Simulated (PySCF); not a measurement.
This PySCF input asks for the NMR shieldings of `C(#N)C[BH2-][AsH3+]`, C$_{2}$H$_{7}$AsBN; the geometry comes from GFN2-xTB.

```python
import basis_set_exchange as bse
import numpy as np
from pyscf import gto, dft
from pyscf.prop import nmr

atoms = """
N    -0.605484    1.964816    1.140180
C    -1.092207    1.002050    0.738691
C    -1.518732   -0.243406    0.201014
B    -0.280400   -0.785768   -0.758213
As    1.502611    0.134516   -0.042600
H    -2.438479   -0.111970   -0.368460
H    -1.730859   -0.921559    1.030179
H    -0.055818   -1.949606   -0.657608
H    -0.327373   -0.398658   -1.883721
H     2.808145   -0.362633   -0.557127
H     1.818089    1.560170   -0.244460
H     1.921706    0.111364    1.376099
"""
names = dict.fromkeys(["N", "C", "B", "As", "H"], "pcSseg-1")
basis = {el: gto.basis.parse(bse.get_basis(n, elements=[el], fmt="nwchem")) for el, n in names.items()}
mol = gto.M(atom=atoms, basis=basis, charge=0, verbose=0)
mf = dft.RKS(mol, xc="PBE0")
mf.grids.level = 2
mf.grids.alignment = dft.numint.BLKSIZE   # the property module wants whole blocks of grid points
mf.conv_tol = 1e-9
mf.kernel()

calc = nmr.RKS(mf)   # GIAO
C = mf.mo_coeff
Co = C[:, mf.mo_occ > 0]
resp = mf.gen_response(singlet=True, hermi=2)
def vind(x):   # induced exchange potential for any number of trial vectors
    d = np.einsum("pi,xij,qj->xpq", C, 2 * x.reshape(-1, C.shape[1], Co.shape[1]), Co, optimize=True)
    return np.einsum("xpq,pi,qj->xij", resp(d - d.transpose(0, 2, 1)), C, Co, optimize=True).ravel()
mo1, _ = nmr.rhf.solve_mo1(calc, with_cphf=vind)
sigma = calc.kernel(mo1)
for i, s in enumerate(sigma):   # ppm
    print("%2d %-2s %9.2f" % (i, mol.atom_pure_symbol(i), np.trace(s) / 3))
```

**Question.** What are the results?

**Answer.** 
```
 0 N     -22.87
 1 C      51.25
 2 C     189.17
 3 B     125.00
 4 As   1722.51
 5 H      30.24
 6 H      30.09
 7 H      29.01
 8 H      28.81
 9 H      28.05
10 H      27.60
11 H      27.89
```

These numbers come from an equivalent density-fitted implementation of the same equations, which agrees with the script to about 0.01 ppm for H and up to a few tenths of a ppm for heavy atoms, so last digits may differ.

Relativistic effects, spin–orbit coupling among them, are left out; they matter for As and for the light atoms bonded to it.

Size and cost of the density-fitted run: 144 basis functions, 29 s wall time on 1 thread of an Arm Neoverse N1, shared host; peak memory 0.66 GiB.
